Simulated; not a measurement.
`NC#[C][GeH3]` + `[SiH3][In]([Cl])[Cl]` → `[Cl][In]([Cl])[GeH3]` + `NC#C[SiH3]`  (redistribution)

Isolated molecules relaxed with PBE0-D4/def2-TZVP; ΔE leaves out vibrations. CCSD(T)/CBS is the MP2 limit (def2-TZVPP, def2-QZVPP) plus CCSD(T) − MP2 in def2-TZVPP, frozen cores. Functionals use def2-TZVPP. Elements past krypton have def2 core potentials. For Ge, In outer-core shells are correlated without core-valence functions, which leaves a few kJ/mol of doubt a bond. Scalar relativity is left out up to krypton. Each species was taken in one conformer, which may not be the lowest.

```json
{"level": "CAM-B3LYP-D4", "ΔE (eV)": "-0.48"}
{"level": "MP2/CBS(def2)", "ΔE (eV)": "-0.49"}
```

Task: What does CCSD(T)/CBS give? (Best estimate.)

Result: Computed: -0.46 eV. The listed levels differ from it by -0.02, -0.03 eV.

Largest T1 diagnostic among the species: 0.013.

At CCSD(T), def2-SVP lies +0.05 eV from the extrapolated value and def2-TZVPP +0.06 eV. Leaving LDA and LC-ωPBE aside and taking each functional with its dispersion term where it has one, the values, not all of them listed here, spread over 0.08 eV, from BLYP-D4 to ωB97X-V.

CCSD(T)/CBS has its own doubt, a few kJ/mol and more with outer-core shells, so smaller differences from it don't rank the levels.

Wall-clock times of runs on species here (7 to 9 atoms): BLYP-D4/def2-TZVPP single point (4 runs), 2 to 2.7 s each; PBE0-D4/def2-TZVP vibrational analysis (4 runs), 1.7 to 2.7 min each. They ran on 2 to 4 threads of Arm Neoverse V1 (where recorded). Some hosts were shared, so the times are rough. The program was a development build.
